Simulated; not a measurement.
Reaction (formal exchange of groups at a B–C bond): `CC#CB(S)Cl` + ethylene → `C=CB(S)Cl` + `C#CC`

Computed with an electronic-structure code on PBE0-D4/def2-TZVP structures; ΔE is electronic, products minus reactants. CCSD(T)/CBS adds triple-zeta CCSD(T) − MP2 to the extrapolated MP2 energy (def2 sets, frozen cores). This one scheme is used for every species. Functionals use def2-TZVPP. B3LYP here is the variant with VWN-RPA as its local correlation; programs differ in this. One conformer a species, not always the lowest.

| level | ΔE (kJ/mol) | difference from CCSD(T)/CBS |
| --- | --- | --- |
| PBE-D4 | 32.5 | 6.6 |
| r2SCAN-D4 | 32.4 | 6.5 |
| PBE0-D4 | 29.7 | 3.8 |
| B3LYP-D4 | 31.3 | 5.4 |
| ωB97X-V | 25.7 | -0.2 |
| ωB97M-V | 26.2 | 0.3 |
| B2PLYP | 31.7 | 5.8 |
| PBE | 34.1 | 8.2 |
| r2SCAN | 32.5 | 6.6 |
| PBE0 | 31.0 | 5.1 |
| B3LYP | 34.0 | 8.1 |
| HF/def2-TZVPP | 28.3 | 2.4 |
| MP2/def2-TZVPP | 28.8 | 2.9 |
| SCS-MP2/def2-TZVPP | 29.0 | 3.1 |
| CCSD/def2-TZVPP | 26.5 | 0.6 |
| CCSD(T)/def2-TZVPP | 27.0 | 1.1 |
| HF/def2-QZVPP | 28.4 | 2.5 |
| MP2/def2-QZVPP | 28.3 | 2.4 |
| SCS-MP2/def2-QZVPP | 28.5 | 2.6 |
| HF/CBS(def2) | 28.5 | 2.6 |
| MP2/CBS(def2) | 27.7 | 1.8 |
| CCSD/CBS(def2) | 25.4 | -0.5 |
| CCSD(T)/CBS | 25.9 | 0 |

Largest T1 diagnostic among the species: 0.013.

From PBE to PBE0 (25 % exact exchange), in def2-TZVPP and without D4, ΔE moves by −3.1 kJ/mol.

CCSD(T)/CBS has its own doubt, a few kJ/mol and more with outer-core shells, so smaller differences from it don't rank the levels.

Wall-clock times of runs on species here (6 to 10 atoms): PBE-D4/def2-TZVPP single point (4 runs), 0.65 to 2.7 s each on 2 to 4 threads; r2SCAN-D4/def2-TZVPP single point (4 runs), 1.1 to 6 s each on 2 to 4 threads; CCSD(T)/def2-QZVPP single point, 7 s on one NVIDIA H100 GPU, with 2 threads; CCSD(T)/def2-TZVPP single point (4 runs), 2.7 s to 3 min each on 2 to 4 threads. They ran on AMD EPYC 7R13 or Arm Neoverse V1. The hosts and some GPUs were shared, and the program was a development build.
